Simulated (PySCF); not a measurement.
ZnMe(SMe), C2H6SZn (singlet state).
Bonds: Zn1–C2, Zn1–S6, S6–C7. Hydrogens: H3, H4, H5 on C2; H8, H9, H10 on C7.

Level of theory: PySCF 2.14.0, PBE0-D3(BJ)/def2-SVP geometry optimisation, gas phase.

**Question.** Give the optimised bond lengths and angles.

**Answer.** 
```
                bond  length (pm)
              Zn1–C2        194.0
              Zn1–S6        218.8
 C2–H3, C2–H4, C2–H5        110.1
               S6–C7        183.0
C7–H8, C7–H9, C7–H10        109.9
```

Bonds in one row agree within 1 pm and their mean is given. A selection of angles:
```
    angle  degrees
C2–Zn1–S6    179.3
Zn1–C2–H3    111.2
 H3–C2–H4    108.0
Zn1–S6–C7    100.3
 S6–C7–H8    112.4
 S6–C7–H9    106.8
 H8–C7–H9    107.8
H8–C7–H10    109.4
```

The 4 heavy atoms lie in one plane (0.001 Å rms). Zn1 (zinc bonded to C and S) is linear (angle 179.3°). S6 (sulfur bonded to C and Zn) is bent (angle 100.3°).

Point group: Cs (tolerance 0.08 Å). Whether it is a minimum is left open (no frequencies).

Hardware: Intel Xeon 6975P-C, one thread, no GPU, shared host with 192 logical CPUs at a one-minute load of 109. Cost: 34 s, 0.44 GiB resident at most. These figures are those of the optimisation.
